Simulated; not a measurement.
`C[O][In]([CH3])[Cl]` + NH₃ → `[CH3][In]([NH2])[Cl]` + CH₃OH  (ligand exchange at the In–O bond)

Calculated with an electronic-structure code (gas phase, PBE0-D4/def2-TZVP geometries, no zero-point term in ΔE). CBS: MP2 limit from def2 TZ/QZ plus the TZ coupled-cluster correction, frozen cores. This one scheme is used for every species. DFT in def2-TZVPP. B3LYP here is the variant with VWN-RPA as its local correlation; programs differ in this. def2 core potentials past Kr. For In outer-core shells are correlated without core-valence functions, which leaves a few kJ/mol of doubt a bond. One conformer a species, not always the lowest.

`C[O][In]([CH3])[Cl]`:

Cartesian coordinates in Å:
```
C 2.210 0.925 0.036
O 1.020 0.498 0.649
In -0.523 -0.250 -0.319
C -2.341 -0.917 0.548
Cl -0.067 -0.304 -2.616
H 2.392 1.980 0.273
H 2.202 0.822 -1.056
H 3.057 0.343 0.421
H -2.456 -1.982 0.352
H -3.170 -0.379 0.090
H -2.324 -0.736 1.621
```

NH₃:

```xyz
4

N     0.250   -0.051    0.119
H     0.341    0.173   -0.864
H    -0.369   -0.850    0.186
H    -0.222    0.729    0.559
```

`[CH3][In]([NH2])[Cl]`:

```xyz
9

C     0.496   -1.641    0.376
In   -0.123    0.393    0.319
N    -0.659    1.625   -1.167
Cl   -0.482    1.496    2.365
H     0.657   -1.932    1.413
H    -0.278   -2.271   -0.064
H     1.419   -1.769   -0.190
H    -0.731    2.608   -0.953
H    -0.299    1.493   -2.100
```

CH₃OH:

Cartesian coordinates in Å:
```
C 0.042 0.331 -0.125
O -0.091 -1.070 -0.186
H 0.156 0.686 -1.149
H 0.926 0.643 0.444
H -0.842 0.816 0.308
H -0.191 -1.406 0.707
```

```json
{"level": "PBE-D4", "ΔE (kJ/mol)": "22.1", "difference from CCSD(T)/CBS": "2.3"}
{"level": "r2SCAN-D4", "ΔE (kJ/mol)": "22.8", "difference from CCSD(T)/CBS": "3.0"}
{"level": "PBE0-D4", "ΔE (kJ/mol)": "17.3", "difference from CCSD(T)/CBS": "-2.5"}
{"level": "B3LYP-D4", "ΔE (kJ/mol)": "22.3", "difference from CCSD(T)/CBS": "2.5"}
{"level": "ωB97M-V", "ΔE (kJ/mol)": "17.7", "difference from CCSD(T)/CBS": "-2.1"}
{"level": "r2SCAN", "ΔE (kJ/mol)": "22.2", "difference from CCSD(T)/CBS": "2.4"}
{"level": "CCSD/def2-TZVPP", "ΔE (kJ/mol)": "16.8", "difference from CCSD(T)/CBS": "-3.0"}
{"level": "HF/CBS(def2)", "ΔE (kJ/mol)": "15.2", "difference from CCSD(T)/CBS": "-4.6"}
{"level": "MP2/CBS(def2)", "ΔE (kJ/mol)": "19.1", "difference from CCSD(T)/CBS": "-0.7"}
{"level": "CCSD/CBS(def2)", "ΔE (kJ/mol)": "17.8", "difference from CCSD(T)/CBS": "-2.0"}
{"level": "CCSD(T)/CBS", "ΔE (kJ/mol)": "19.8", "difference from CCSD(T)/CBS": "0"}
```

Largest T1 diagnostic among the species: 0.014.

In def2-TZVPP, CCSD(T) changes the Hartree–Fock value by +4.4 kJ/mol (the triples alone add +2.0 kJ/mol) and MP2 changes it by +3.7 kJ/mol. From PBE to PBE0 (25 % exact exchange), in def2-TZVPP and without D4, ΔE moves by −4.7 kJ/mol. The D4 term adds +3.0 kJ/mol with B3LYP and +1.8 kJ/mol with PBE0; it sums over pairs of atoms, weighted by their polarisabilities, and B3LYP, whose exchange is more repulsive, gets the larger term.

CCSD(T)/CBS has its own doubt, a few kJ/mol and more with outer-core shells, so smaller differences from it don't rank the levels.

Wall times of runs on species here (4 to 11 atoms): PBE-D4/def2-TZVPP single point (4 runs), 1.1 to 2.6 s each; B3LYP-D4/def2-TZVPP single point (4 runs), 0.83 to 5 s each; r2SCAN-D4/def2-TZVPP single point (4 runs), 1.4 to 5 s each; wB97M-V/def2-TZVPP single point (4 runs), 1.9 to 13 s each; PBE0-D4/def2-TZVP relaxation (4 runs), 2.4 s to 2.4 min each; CCSD(T)/def2-TZVPP single point (4 runs), 1.6 s to 5.1 min each. They ran on 2 to 4 threads of AMD EPYC 7R13 or Arm Neoverse V2 (where recorded). Some hosts were shared, so the times are rough. The program was a development build.
